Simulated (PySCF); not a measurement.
Cartesian coordinates in Å; atom numbers follow the order of the lines, from 1:
```xyz
15

Cu   -1.408   -0.698   -2.046
S    -1.452   -0.750    0.154
C    -0.963    1.014    0.456
C     0.517    0.998    0.832
C     1.161   -0.208    0.157
C     0.247   -1.383    0.452
H    -1.606    1.417    1.251
H    -1.156    1.574   -0.468
H     0.998    1.943    0.539
H     0.620    0.904    1.925
H     1.218   -0.054   -0.934
H     2.182   -0.394    0.526
H     0.409   -2.255   -0.195
H     0.310   -1.703    1.504
Cl   -1.110   -0.482   -4.108
```

Non-relativistic, one averaged value for each set of equivalent atoms, isolated molecule, single conformer. B3LYP/pcSseg-1 (pcSseg-2 on Cu) with gauge-including orbitals; PBE0-D3(BJ)/def2-SVP structure; PySCF 2.14.

δ = σ(ref) − σ, references computed at the same level: $^{13}$C, $^{1}$H against TMS; CS2 for $^{33}$S; $^{35}$Cl against HCl.

| atoms | nucleus | count | δ (ppm) |
| --- | --- | --- | --- |
| C3/C6 | $^{13}$C | 2 | 43.2 |
| C4/C5 | $^{13}$C | 2 | 34.8 |
| H7/H8/H13/H14 | $^{1}$H | 4 | ? |
| S2 | $^{33}$S | 1 | ? |
| H9/H10/H11/H12 | $^{1}$H | 4 | 2.10 |
| Cl15 | $^{35}$Cl | 1 | -153 |

Estimate the values marked ?.

## Answers


- H7/H8/H13/H14: 3.03 ppm, hydrogen on a carbon bonded to C, S
- S2: -9 ppm, sulfur bonded to 2 C, Cu

Shifts are as computed, not scaled to solution data. Of 1211 compounds with measured shifts, 218 miss one by over three times the rms of a fit or turn the order of signals round; such compounds aren't used in these exercises.

Timing: the B3LYP/pcSseg-1 Cu:pcSseg-2 NMR shielding run behind this (15 atoms in its input) took 1.8 min of wall time on one thread of Intel Xeon at 2.5 GHz, with a peak memory of 1.3 GiB. The host was shared, so the time is rough.
